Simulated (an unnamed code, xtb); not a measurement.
Breaking the Si4–H5 bond in BeH4OSi (SMILES [BeH][O][SiH3]) (multiplicity 1 held, fragments rigid). Energies count from the point at 1.481 Å.
Geometry at that point (charge 0, multiplicity 1):
```xyz
7

Be    -1.573    -0.931     1.032
H     -2.566    -1.518     1.683
O     -0.522    -0.309     0.342
Si     0.700     0.414    -0.459
H      0.790    -0.130    -1.834
H      1.979     0.166     0.246
H      0.460     1.874    -0.530
```

Restricted levels (R-, RO-) in cc, def2 and unpolarised 6-31G sets keep to the state of the molecule at rest. U- levels take the lowest unrestricted solution at each point, which mixes spins at long bonds. Active spaces are followed from a long bond inwards. Levels need not reach the same state.

Frozen-core correlation.

The values were computed with the unnamed code; xtb for the GFN methods. Each number belongs to the level named beside it. The GFN methods have no spin term and hold the electronic entropy of 300 K.

```json
[
 {"level": "GFN2-xTB", "energy at R = 4.740 Å (kJ/mol)": "429.0"},
 {"level": "R-HF/cc-pV(D+d)Z", "energy at R = 4.740 Å (kJ/mol)": "731.0"},
 {"level": "U-HF/cc-pV(D+d)Z", "energy at R = 4.740 Å (kJ/mol)": "326.8"},
 {"level": "R-MP2/cc-pV(D+d)Z", "energy at R = 4.740 Å (kJ/mol)": "531.7"},
 {"level": "R-SCS-MP2/cc-pV(D+d)Z", "energy at R = 4.740 Å (kJ/mol)": "498.9"},
 {"level": "U-SCS-MP2/cc-pV(D+d)Z", "energy at R = 4.740 Å (kJ/mol)": "393.7"},
 {"level": "R-CCSD/cc-pV(D+d)Z", "energy at R = 4.740 Å (kJ/mol)": "435.9"},
 {"level": "SC-NEVPT2 on CASSCF(2,2)/cc-pV(D+d)Z", "energy at R = 4.740 Å (kJ/mol)": "…"},
 {"level": "FIC-MRCISD+Q on CASSCF(2,2)/cc-pV(D+d)Z", "energy at R = 4.740 Å (kJ/mol)": "394.9"}
]
```

At 4.740 Å R-CCSD ends too high (435.9 kJ/mol against 394.9 from FIC-MRCISD+Q), as do R-HF and the R-MP2 levels: this is a failure of these methods on a closed-shell reference at a broken bond, not the bond's true energy.

**Question.** What belongs in the gaps?

**Answer.** 
- SC-NEVPT2 on CASSCF(2,2)/cc-pV(D+d)Z, energy at R = 4.740 Å (kJ/mol): 379.9

Doubts at one or more of the structures used: a restricted determinant that unrestricted orbitals would lower (R-HF/cc-pV(D+d)Z, R-MP2/cc-pV(D+d)Z, R-SCS-MP2/cc-pV(D+d)Z, R-CCSD/cc-pV(D+d)Z); a spin-contaminated determinant (U-HF/cc-pV(D+d)Z, U-SCS-MP2/cc-pV(D+d)Z); other coupled-cluster roots lie near (R-CCSD/cc-pV(D+d)Z); T1 above 0.05 (R-CCSD/cc-pV(D+d)Z).
